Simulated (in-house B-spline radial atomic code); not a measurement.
U7+: [Xe] 4f14 5d10 6s2 6p5

Method: Dirac-Kohn-Sham B97-1, spherical fractional occupations, exact exchange averaged over the configuration, Fermi nucleus of rms radius 5.8571 fm. Calculated with an all-electron radial atomic-structure program (B-spline basis).

Screening seen three ways: the hydrogenic charge with the same mean radius, Z_r = [3n² - l(l+1)]/(2<r>), the one with the same energy, Z_e = n√(-2ε), and Slater's rules. Values are occupation-weighted means over j. An effective charge above Z reflects the relativistic contraction of the inner shells.

```tsv
shell	electrons	ε (eV)	<r> (bohr)	Z_r	Z_e	Slater
1s	2	-115900	0.01366	109.80	92.29	91.70
2s	2	-21763	0.05655	106.10	79.99	87.85
2p	6	-18449	0.0526	95.06	73.65	87.85
3s	2	-5582	0.1472	91.70	60.77	80.75
3p	6	-4642.6	0.1505	83.05	55.42	80.75
3d	10	-3679.8	0.1384	75.89	49.34	70.85
4s	2	-1500.3	0.32	74.99	42.00	64.25
4p	6	-1187.4	0.3425	67.16	37.37	64.25
4d	10	-830	0.3579	58.68	31.24	52.85
4f	14	-471.68	0.3546	50.76	23.55	41.45
5s	2	-407.39	0.6666	56.26	27.36	34.35
5p	6	-307.92	0.7433	49.10	23.79	34.35
5d	10	-191	0.8687	39.72	18.73	20.85
6s	2	-130.86	1.383	39.03	18.61	14.60
6p	5	-101.9	1.592	33.29	16.42	14.60
```

The least bound orbital is 6p3/2 at -97.8 eV, and it is also the most diffuse (<r> = 1.642 bohr).

Spin-orbit splittings of the orbital energies (j = l + 1/2 above j = l - 1/2 when positive): 2p 3827 eV, 3p 883.4 eV, 3d 179 eV, 4p 231.2 eV, 4d 42.62 eV, 4f 11.09 eV, 5p 55.4 eV, 5d 8.465 eV, 6p 12.3 eV.

For the 1s electron the small component carries 12.7 % of the norm, the zero-frequency Breit interaction raises the level by 511.1 eV, self-energy by 350.3 eV, and vacuum polarisation lowers it by 87.28 eV.

Run time: the run behind this needed 3 s of wall time on one thread (processor not recorded).
